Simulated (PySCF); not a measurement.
1,3-dioxetane-2-carbaldehyde (C₃H₄O₃), SMILES C(=O)C1OCO1. Atoms are numbered in the order given.

```xyz
10

O     -2.4185     0.0383     0.0000
C     -1.2966    -0.3938     0.0000
C     -0.0501     0.4880     0.0000
O      0.8515     0.1097     1.0318
C      1.7532    -0.2751     0.0000
O      0.8515     0.1097    -1.0318
H     -1.0591    -1.4932     0.0000
H     -0.3287     1.5619     0.0000
H      2.6915     0.3153     0.0000
H      1.9809    -1.3598     0.0000
```

The structure is a stationary point at r2SCAN-D4/def2-SVP. Other conformers were not sampled.

The numbers are results of PySCF with PBE/def2-TZVP, not measurements.

The molecule is in vacuum.

```json
{
  "total_energy": "-342.08545 hartree",
  "point_group": "Cs",
  "highest_occupied_level": "-5.90 eV",
  "lowest_empty_level": "-2.92 eV",
  "orbital_gap": "2.99 eV",
  "dipole_moment": "2.53 D",
  "quadrupole, principal values (traceless, Buckingham form, about the centre of nuclear charge)": "-3.53, -2.12, 5.66 D·Å",
  "mean_static_polarisability": "45.5 bohr³ (6.74 Å³)",
  "polarisability_principal_values": "32.7, 42.7, 61.1 bohr³"
}
```
